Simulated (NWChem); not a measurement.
Molecule: InH$_{5}$O$_{2}$; SMILES of its parts O.[OH][InH2]

```xyz
8

In     0.0651     0.4967     0.0003
H      0.2768     1.1673    -1.5828
H      0.4241     0.9905     1.6204
O     -1.4149    -1.0240     0.0688
H     -1.9483    -1.0699    -0.7469
O      1.0066    -1.6794    -0.0767
H     -0.0184    -1.8267    -0.0347
H      1.3400    -1.9708     0.7940
```
Atoms are numbered in this order, from 1.

Program: NWChem. Geometry: optimised at PBE-D3(BJ)/def2-SVP. def2 effective core potentials on In; no spin-orbit coupling. Level PBE/def2-SVP: energy and gradient on several grids; changes count from the extra-fine grid, which is no exact limit either.

| grid | size of the energy change (μHa) | largest change of a gradient component (μHa/bohr) | time, medium = 1 (rough) |
|---|---|---|---|
| xcoarse | 1000 | 20000 | about 1 |
| coarse | 200 | 500 | about 1 |
| medium | 30 | 200 | about 1 |
| fine | < 10 | < 30 | about 1 |
| xfine | < 10 | < 30 | 2 |
